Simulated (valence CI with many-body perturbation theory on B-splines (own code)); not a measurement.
## Bk16+: what each term of the Hamiltonian does

Calculated by valence CI with perturbative core correlation (CI+MBPT): three valence electrons over a frozen Dirac-Fock core [Xe] 4f14 5d10, a basis of 8 s, 8 p, 9 d, 9 f, 6 g, 3 h, 2 i functions for each j, with the one-electron correlation potential Σ1, the two-electron term Σ2, the three-electron term Σ3, Breit, model QED; selected CI, second order for the rest (own B-spline code, finite nucleus).

No measured spectrum was set against this ion. As an estimate, terms of the open shell hold to a few per cent of their energy, and close levels can change places; configurations with another count of f electrons can be misplaced by thousands of cm⁻¹. Core correlation moves these levels by up to 16000 cm⁻¹, and in measured spectra 5 to 20 % of such shifts remained as error; rates that hang on mixing are uncertain with them. The lowest computed level is not the ground level that NIST lists (2F°5/2, for many ions itself from theory).

Each rung adds one term. CI alone is the Dirac-Coulomb CI over the frozen core; QED comes last and gives the full result, which names the levels. Energies are above (6s^2 6p1/2) J=1/2 on the same rung, in eV. A blank means that the level has no clear partner on that rung.

Levels are named by their leading jj configuration (3d3/2^4 stands for four electrons in 3d with j = 3/2), which in mixed levels can hold well under half, so a name can repeat and another be missing. Letters in brackets count levels of one name in rising energy.

```tsv
Level	CI alone	+ Σ1	+ Σ2	+ Σ3	+ Breit	Full
(5f5/2 6s^2) J=5/2	3.005	3.236	1.716	1.705	1.212	1.126
(5f7/2 6s^2) J=7/2	5.222	5.572	4.089	4.075	3.512	3.437
(6s^2 6p3/2) J=3/2	24.693	25.073	25.212	25.216	24.956	24.965
(5f5/2 6s 6p1/2) J=5/2 [a]	27.284	27.591	27.038	26.977	26.638	26.310
(5f5/2 6s 6p1/2) J=7/2	29.209	29.566	28.767	28.747	28.362	28.026
(5f5/2 6s 6p1/2) J=3/2	29.614	29.960	28.896	28.934	28.484	28.135
(6s 6p1/2^2) J=1/2	28.075	28.181	28.400	28.409	28.500	28.238
(5f5/2^2 6s) J=7/2			29.483	29.494	28.740	28.350
(5f5/2 6s 6p1/2) J=5/2 [b]	30.142	30.488	29.384	29.330	28.916	28.576
(5f5/2^2 6s) J=9/2			30.132	30.139	29.347	28.951
(5f7/2 6s 6p1/2) J=7/2 [a]	30.183	30.582	29.994	29.944	29.496	29.169
(5f5/2^2 6s) J=3/2	32.882	33.403	31.169	31.168	30.460	30.080
(5f7/2 6s 6p1/2) J=9/2			31.192	31.193	30.577	30.223
(5f5/2^2 6s) J=5/2	33.280	33.826	31.590	31.578	30.819	30.433
(5f5/2 5f7/2 6s) J=11/2 [a]	33.506	34.151	31.902	31.909	31.020	30.628
(5f7/2 6s 6p1/2) J=7/2 [b]	32.854	33.331	32.142	32.075	31.512	31.163
(5f5/2 5f7/2 6s) J=7/2 [a]	34.183	34.819	32.583	32.579	31.731	31.345
(5f7/2 6s 6p1/2) J=5/2	32.676	33.119	32.177	32.203	31.729	31.393
(5f5/2 5f7/2 6s) J=9/2 [a]	34.384	34.986	32.963	32.955	32.184	31.804
(5f7/2^2 6s) J=13/2	34.858	35.572	33.331	33.339	32.407	32.021
(5f5/2 5f7/2 6s) J=9/2 [b]	34.982	35.620	33.490	33.482	32.647	32.267
(5f5/2 5f7/2 6s) J=5/2 [a]	35.503	36.101	33.927	33.913	33.134	32.752
(5f5/2 5f7/2 6s) J=7/2 [b]	35.674	36.283	34.371	34.278	33.550	33.184
(5f5/2^2 6s) J=1/2	36.294	36.871	34.461	34.453	33.673	33.285
(5f5/2 5f7/2 6s) J=3/2 [a]	36.529	37.174	34.762	34.774	33.914	33.521
(5f5/2 5f7/2 6s) J=5/2 [b]	36.516	37.165	34.860	34.867	33.997	33.603
(5f5/2 5f7/2 6s) J=11/2 [b]	36.631	37.312	35.051	35.047	34.142	33.748
(5f7/2^2 6s) J=9/2	36.577	37.329	35.246	35.256	34.328	33.945
(5f5/2 5f7/2 6s) J=3/2 [b]	37.266	37.934	35.584	35.594	34.721	34.330
(5f5/2 5f7/2 6s) J=13/2	37.975	38.670	36.217	36.221	35.304	34.914
(5f7/2^2 6s) J=7/2	37.760	38.513	36.416	36.414	35.473	35.086
```

Task: How does the ionisation energy move along the ladder, and which term matters most?

Result: CI alone 293.70, + Σ1 296.43, + Σ2 295.87, + Σ3 295.84, + Breit 295.41, + QED 295.40 eV. The largest step is Σ1, 2.72 eV. NIST lists 303 ± 15 eV (theoretical).

Time and hardware: the calculation behind this took 3.8 min (wall time) on one thread of Arm Neoverse V1. The host was shared, so the time is rough.
